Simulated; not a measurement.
The gradient vanishes at this geometry of [GeH3]− (point group D3h).

```xyz
4

Ge     0.0000     0.0000     0.0000
H      1.5297     0.0000     0.0000
H     -0.7648     1.3248     0.0000
H     -0.7648    -1.3248     0.0000
```
Charge -1, spin multiplicity 1.

Question: A frequency calculation with frozen-core CCSD(T)/def2-TZVPD, restricted follows. What does it show?

Answer: First-order saddle, 1017i cm⁻¹. Harmonic wavenumbers (cm⁻¹): 1017i, 796, 796, 2159, 2160, 2160. The lowest imaginary mode moves mainly H2, H3, H4. Stepping along it and relaxing lowers the energy by 35.6 kcal/mol: the bonds are kept, in a shape that is pyramidal, angles summing to 279° (that point against this one: Ge–H 1.61 against 1.53 Å; sorted bond angles differing by up to 27°), and the point group is then C3v (minimum).
